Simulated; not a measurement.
`[AlH2][SiH2][O][AlH][SiH3]` + H₂ → `[AlH2][O][SiH2][AlH2]` + SiH₄ at 600 K and 1 bar (hydrogenolysis of the Al–Si bond).

Computed with an electronic-structure code on PBE0-D4/def2-TZVP structures; ΔE is electronic, products minus reactants. CBS: MP2 limit from def2 TZ/QZ plus the TZ coupled-cluster correction, frozen cores. This one scheme is used for every species. Each species was taken in one conformer, which may not be the lowest. Close contacts that the SMILES don't draw, and that count in the energies: H···Al 1.82 Å in `[AlH2][SiH2][O][AlH][SiH3]`.

```json
{"species": "`[AlH2][SiH2][O][AlH][SiH3]`", "CCSD(T)/CBS energy (Eh)": "-1142.24963", "H − E (kJ/mol)": "265.9", "S (J/(mol·K))": "511.4"}
{"species": "H₂", "CCSD(T)/CBS energy (Eh)": "-1.17544", "H − E (kJ/mol)": "43.9", "S (J/(mol·K))": "150.8"}
{"species": "`[AlH2][O][SiH2][AlH2]`", "CCSD(T)/CBS energy (Eh)": "-851.94680", "H − E (kJ/mol)": "197.3", "S (J/(mol·K))": "504.0"}
{"species": "SiH₄", "CCSD(T)/CBS energy (Eh)": "-291.46306", "H − E (kJ/mol)": "108.7", "S (J/(mol·K))": "242.3"}
```

H − E and S are ideal-gas, rigid-rotor, harmonic terms from PBE0-D4/def2-TZVP, for one conformer and one mirror image of each species. For small species the MP2-based limit differs from directly extrapolated CCSD(T) by up to some mEh (0.8 for H₂); such offsets cancel only in part. 1 Eh = 2625.50 kJ/mol, R = 8.31446 J/(mol·K).

Q: By hand: ΔE, ΔH, ΔS and ΔG.

A: ΔE = (-851.94680) + (-291.46306) − (-1142.24963) − (-1.17544) = 0.01521 Eh = 39.9 kJ/mol. Δ(H − E) = 197.3 + 108.7 − 265.9 − 43.9 = -3.8, so ΔH = 36.1 kJ/mol. ΔS = 504.0 + 242.3 − 511.4 − 150.8 = 84.1 J/(mol·K). ΔG = 36.1 − 600 × (84.1)/1000 = -14.4 kJ/mol.

Q: By hand: the equilibrium constant, and the temperature at which ΔG would vanish if ΔH and ΔS stayed fixed.

A: log₁₀ K = −ΔG/(RT ln 10) = 1.3. ΔG = 0 at ΔH/ΔS = 429 K.

TΔS isn't small against ΔH here. A doubt of 5 kJ/mol in ΔE shifts log₁₀ K by 0.4 here. Other conformers and mirror images would add mixing entropy, several J/(mol·K) or more a flexible species. Modes under 60 cm⁻¹, often nearly free rotors, make the harmonic entropy too high. These are equilibria of isolated gas molecules and say nothing of rates. Largest T1 diagnostic: 0.015 (customary marks: 0.02 for closed shells, 0.045 for open ones).

Wall times of runs on species here (2 to 13 atoms): PBE0-D4/def2-TZVP relaxation (4 runs), 0.15 to 71 s each; PBE0-D4/def2-TZVP vibrational analysis (4 runs), 0.15 s to 5 min each. They ran on 2 to 4 threads of Arm Neoverse V2 (where recorded). Some hosts were shared, so the times are rough. The program was a development build.
